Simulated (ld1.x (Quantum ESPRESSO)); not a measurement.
# Pseudopotential generation for O (Z = 8): ultrasoft, LDA (PZ), scalar-relativistic.

ld1.x (Quantum ESPRESSO) 7.5 input, shortened:

```
&input
   title='O', zed=8., rel=1, dft='PZ', iswitch=3,
   config='[He] 2s2 2p4 3d-2'
 /
 &inputp
   pseudotype=3, tm=.true., lloc=-1, rcloc=1.05,
   nlcc=.true., new_core_ps=.true., rcore=0.60
 /
5
2S  1  0   2.00   0.00  0.95  1.05  0.0
2S  1  0   0.00  -1.30  0.95  1.05  0.0
2P  2  1   4.00   0.00  2.05  2.25  0.0
2P  2  1   0.00   1.10  2.05  2.25  0.0
3D  3  2  -2.00  -0.15  1.85  2.10  0.0
 &test
   configts(1)='2s2 2p4'
 /
```

What the tests gave:

- Largest excitation error: -947 meV (all-electron minus pseudo) for 2s1 2p4, out of 7 test configurations
- Lowest eigenvalue of the overlap operator: -3.15 (p channel); it is negative, so in a basis up to 400 Ry S is not positive definite and the file is unfit for use

The ghost test of this file was not conclusive. Its overlap operator is not positive definite in a basis up to 400 Ry (lowest eigenvalue p -3.15, d -1.31), so the file is unfit for use: the generalised eigenproblem breaks down once the basis is large enough, and its test numbers describe a broken file.

Generation and tests took about 1.2 s on one core of a shared server CPU.
